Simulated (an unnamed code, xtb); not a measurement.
# Ranking isomers of CH4F2NSi+

10 gas-phase structures of CH4F2NSi+, found in a search over its isomers (lower ones may exist). Each was relaxed with GFN2-xTB; where two conformers were screened, the lower at r2SCAN-D4/def2-SVP is listed:

A. `[NH2+]=[Si](F)CF`, a singlet
B. `FC/[NH+]=[SiH]\F`, a singlet
C. `F/C=[NH+]/[SiH2]F`, a singlet
D. `[NH3+]C=[Si](F)F`, a singlet
E. `C=[NH+][SiH](F)F`, a singlet
F. `C[NH+]=[Si](F)F`, a singlet
G. `FC/[NH+]=[SiH]/F`, a singlet
H. `[NH2+]=C[SiH](F)F`, a singlet
I. `F[Si]1(F)C[NH2+]1`, a singlet
J. `F/C=[NH+]\[SiH2]F`, a singlet

Q: Estimate their order in r2SCAN-D4/def2-SVP energy at these geometries, lowest first.

A: Calculated order at r2SCAN-D4/def2-SVP: E (0.000), H (0.448), I (0.617), F (0.767), C (1.629), J (1.687), D (1.790), A (1.980), G (2.327), B (2.435) eV.

Energies above the lowest of each column, in eV; the last columns are at B3LYP-D3(BJ)/def2-SVP geometries and were run for some of them only (a dash: not run or not comparable):

```
structure  GFN2-xTB  HF/STO-3G  r2SCAN-D4/def2-SVP  B3LYP-D3(BJ)/def2-SVP  CCSD(T)/def2-SVP + ΔMP2/def2-TZVPP
        E     0.000      0.000               0.000                  0.000                               0.000
        H     0.633      0.768               0.448                  0.441                               0.543
        I     1.063      0.156               0.617                  0.786                               0.680
        F     0.092      0.295               0.767                  0.883                                   –
        C     1.213      0.448               1.629                      –                                   –
        J     1.266      0.542               1.687                      –                                   –
        D     1.659      2.754               1.790                      –                                   –
        A     1.636      0.710               1.980                      –                                   –
        G     0.993      1.023               2.327                      –                                   –
        B     1.160      1.088               2.435                      –                                   –
```

Every level run on E puts it lowest or level with the lowest. Some further structures that were screened fall inside this span and aren't listed. Flexible structures stand in one conformer each, not always the lowest. Frequencies (B3LYP-D3(BJ)/def2-SVP) were run for E, H, I alone. The ΔMP2 step shifts differences by up to 0.242 eV, which makes them less sure. ΔMP2 is the change of the MP2 energy from the smaller to the larger basis.

Over these structures GFN2-xTB departs from r2SCAN-D4/def2-SVP by 0.428 eV on average once a common shift is removed. The r2SCAN-D4/def2-SVP energy: about 1.7 s on a shared host (unnamed code).

Hardware for the timed runs behind this: one thread of Intel Xeon Platinum 8488C (Sapphire Rapids). The machines were shared, and the unnamed code was a development build.
